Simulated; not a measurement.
Consider the redistribution: `CC(F)[SiH2]F` + `[SiH3]N[SiH3]` → `F[SiH2]N[SiH3]` + `CC(F)[SiH3]`.

Program: an electronic-structure code. Geometries: PBE0-D4/def2-TZVP. ΔE: electronic, gas phase. CCSD(T)/CBS adds triple-zeta CCSD(T) − MP2 to the extrapolated MP2 energy (def2 sets, frozen cores). This one scheme is used for every species. Functionals use def2-TZVPP. B3LYP here is the variant with VWN-RPA as its local correlation; programs differ in this. Each species was taken in one conformer, which may not be the lowest.

| level | ΔE (kcal/mol) | difference from CCSD(T)/CBS |
| --- | --- | --- |
| PBE-D4 | -6.0 | 0.0 |
| r2SCAN-D4 | -6.0 | 0.0 |
| PBE0-D4 | -5.9 | 0.1 |
| B3LYP-D4 | -5.7 | 0.3 |
| B2PLYP | -5.9 | 0.1 |
| r2SCAN | -6.0 | 0.0 |
| PBE0 | -5.9 | 0.1 |
| B3LYP | -5.8 | 0.2 |
| MP2/def2-TZVPP | -6.0 | 0.0 |
| SCS-MP2/def2-TZVPP | -5.7 | 0.3 |
| CCSD/def2-TZVPP | -5.9 | 0.1 |
| HF/def2-QZVPP | -5.3 | 0.7 |
| MP2/def2-QZVPP | -6.0 | 0.0 |
| SCS-MP2/def2-QZVPP | -5.7 | 0.3 |
| HF/CBS(def2) | -5.3 | 0.7 |
| CCSD/CBS(def2) | -5.9 | 0.1 |
| CCSD(T)/CBS | -6.0 | 0 |

Largest T1 diagnostic among the species: 0.011.

CCSD(T)/CBS has its own doubt, a few kJ/mol and more with outer-core shells, so smaller differences from it don't rank the levels.

Wall times of runs on species here: PBE0-D4/def2-TZVP vibrational analysis (3 runs), 46 s to 3.2 min each. They ran on 2 threads of AMD EPYC 7R13 or Arm Neoverse V1 (where recorded), plus one NVIDIA H100 GPU for one of the runs. Some shared hosts and GPUs; development build.
